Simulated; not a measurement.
Match the barriers

Saddle point of C₃H₁₁FSi, singlet (C₃H₁₀Si (C[SiH](C)C) + HF → C₂H₇FSi (C[SiH](C)F) + CH₄; bonds formed: Si1–F7, C2–H6; bonds broken: Si1–C2, H6–F7), PBE0-D4/def2-TZVP structure:

```
16
angstrom
Si -0.0854 0.0127 -0.3313
C -0.8367 0.9152 1.4714
C -0.5634 -1.7506 -0.6869
C 1.4377 0.7527 -1.1037
H -1.1997 0.7971 -0.9713
H 0.1850 0.0957 1.4654
F 1.0817 -0.6711 1.1768
H -0.7502 1.9452 1.1306
H -1.8596 0.5594 1.3631
H -0.6086 0.9129 2.5477
H -1.3583 -2.0723 -0.0082
H -0.9532 -1.8259 -1.7054
H 0.2799 -2.4294 -0.5604
H 2.3074 0.1084 -0.9765
H 1.2585 0.9315 -2.1672
H 1.6649 1.7187 -0.6440
```

Computed with an electronic-structure code (basis: def2-TZVPP, with def2-QZVPP for the basis limit); correlated methods freeze the cores. Extrapolation: Hartree–Fock as exp(−7.88 √X), correlation as X^−2.97. Four methods, as single points on the PBE0-D4 structures, gave these electronic barriers from the start structure: 94.6, 134.8, 157.6, 223.7 kJ/mol.

Q: The methods were, in alphabetical order, HF, MP2, r2SCAN-D4, SPW92. Which gave which? (Judge from chemistry; the calculation decides.)

A: Computed: SPW92 94.6; r2SCAN-D4 134.8; MP2 157.6; HF 223.7 kJ/mol. For comparison, CCSD(T) at an estimated basis limit (MP2 extrapolated from triple and quadruple zeta, plus CCSD(T) − MP2 in triple zeta) gives 161.6 kJ/mol.

The T1 diagnostic stays at or below 0.012.

For scale, one of the runs: CCSD(T)/def2-TZVPP, 320 basis functions, launched by `dft run in.yaml --threads 8 --pin off --events-out ev --progress --plain --max-ram 19148MiB`. Time: 5.4 min of wall clock on 8 CPU threads of an Intel Xeon; the host was shared. Peak host memory: 13 GiB.
